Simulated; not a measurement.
Program: an electronic-structure code.

Input:

```yaml
crystal:
  periodic: [false, false, false]
  atoms:
    - { symbol: Ge, position_ang: [0.402181, 0.013148, 0.044449] }
    - { symbol: C, position_ang: [0.932308, -0.014894, 1.940081] }
    - { symbol: H, position_ang: [0.041364, -0.131316, 2.586984] }
    - { symbol: H, position_ang: [1.622472, -0.858949, 2.132686] }
    - { symbol: H, position_ang: [1.444192, 0.929304, 2.208971] }
    - { symbol: H, position_ang: [1.652411, 0.163217, -0.864377] }
    - { symbol: H, position_ang: [-0.55512, 1.2039, -0.233393] }
    - { symbol: H, position_ang: [-0.327307, -1.304411, -0.3342] }
basis:
  gaussian: { orbitals: def2-SVP }
hamiltonian:
  xc: pbe
neb:
  order_check: false
  images: 7
  f_tol: 0.03
  max_iterations: 8
  max_displacement: 0.02
  optimiser: lbfgs
  final_atoms:
    - { symbol: H, position_ang: [-0.71125968, -1.18992671, -0.27954139] }
    - { symbol: H, position_ang: [-0.789466, 1.10173413, -0.25412906] }
    - { symbol: H, position_ang: [1.56820387, 0.08585225, 0.70817171] }
    - { symbol: H, position_ang: [1.5729745, 0.98302635, 2.25737319] }
    - { symbol: H, position_ang: [1.89106673, -0.81376716, 2.21494687] }
    - { symbol: H, position_ang: [0.21609907, -0.1782929, 1.95340045] }
    - { symbol: C, position_ang: [1.29135984, 0.01717196, 1.80070939] }
    - { symbol: Ge, position_ang: [0.17352268, -0.00579891, -0.91973017] }
  initial_path: idpp
```

Launched with:

```bash
$ dft run input.yaml --threads 1 --pin off --max-ram 2048MiB --backend cpu --events-out ev --progress --plain --runs-dir out
```

Q: What happens when this is run?

A: The program refused the input.

```
Error: 4 input errors — fix all and re-run
  1. invalid value for `neb.final_atoms`: atom 0 is H but atom 0 of crystal.atoms is Ge — the final endpoint must list the same atoms in the same order
  2. invalid value for `neb.final_atoms`: atom 1 is H but atom 1 of crystal.atoms is C — the final endpoint must list the same atoms in the same order
  3. invalid value for `neb.final_atoms`: atom 6 is C but atom 6 of crystal.atoms is H — the final endpoint must list the same atoms in the same order
  4. invalid value for `neb.final_atoms`: atom 7 is Ge but atom 7 of crystal.atoms is H — the final endpoint must list the same atoms in the same order
```

Time and hardware: the PBE/def2-SVP path search behind this (8 atoms in its input) lasted 0.03 s of wall time on one thread of Arm Neoverse V1. The host was shared, so the time is rough. The program was a development build.
